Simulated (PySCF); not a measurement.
Al2H6, neutral, multiplicity 1.

```xyz
8

Al     0.0000     0.0000     1.3033
Al     0.0000     0.0000    -1.3033
H      1.1447     0.0000     0.0000
H      0.0000    -1.4110     1.9938
H      0.0000     1.4110     1.9938
H     -1.1447     0.0000     0.0000
H      0.0000    -1.4110    -1.9938
H      0.0000     1.4110    -1.9938
```
Charge 0, spin multiplicity 1.

Geometry: B3LYP-D3(BJ)/def2-TZVP. The isomer is the one that the SMILES or the coordinates give; other isomers of the formula were not compared.

Calculation: B3LYP/pcSseg-2 (PySCF). Non-relativistic, no solvent.

Give the absolute GIAO shielding of each atom: isotropic value and principal components (ppm). (An estimate is asked for; the answer gives what the named calculation found.)


```
atom  σ(iso)    σ11    σ22    σ33   span
----  ------  -----  -----  -----  -----
Al1    415.0  352.0  406.7  486.3  134.3
Al2    415.0  352.0  406.7  486.3  134.3
H3      29.0   27.4   29.2   30.3    2.9
H4      27.3   24.9   25.3   31.6    6.7
H5      27.3   24.9   25.3   31.6    6.7
H6      29.0   27.4   29.2   30.3    2.9
H7      27.3   24.9   25.3   31.6    6.7
H8      27.3   24.9   25.3   31.6    6.7
```
